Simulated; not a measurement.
Charge is removed step by step from the 3s down level of Np67+, starting from [Ne] 3s(up 1, down 1) 3p6 3d8. Calculated with a radial shooting solver on a logarithmic mesh with Libxc functionals: scalar-relativistic Kohn-Sham, r2SCAN, spin-polarised, spherical densities, finite nucleus; open shells are filled with parallel spins first (spin-orbit coupling, left out, can overturn this in heavy ions); meta-GGA in the generalised Kohn-Sham scheme; Fermi nuclear charge, rms radius 5.7436 fm.

removed (e)  E - E(0) (eV)  eigenvalue (eV)  E minus straight line (eV)
0                    0.000          -9914.2                       0.000
0.1                 991.38          -9929.7                      -6.966
0.2                 1984.3          -9945.2                     -12.377
0.3                 2978.8          -9960.6                     -16.237
0.4                 3974.8          -9976.0                     -18.547
0.5                 4972.4          -9991.4                     -19.309
0.6                 5971.5         -10006.8                     -18.526
0.7                 6972.2         -10022.2                     -16.201
0.8                 7974.4         -10037.5                     -12.337
0.9                 8978.2         -10052.8                      -6.935
1                   9983.4         -10068.0                       0.000

Removing the whole electron costs 9983.4 eV by Delta-SCF, against 9914.2 eV from minus the eigenvalue at the starting occupation. Slater's transition state (half an electron removed) gives 9991.4 eV. Integrating minus the eigenvalue over the occupation (Janak's theorem) gives 9991.3 eV. In this scalar-relativistic scheme the density is built from large components alone, so the theorem holds only approximately. The mean slope of the eigenvalue, de/dn, is 154 eV per electron.

Time and hardware: 11 timed runs behind this took 0.17 s of wall time each, on one thread (processor not recorded).
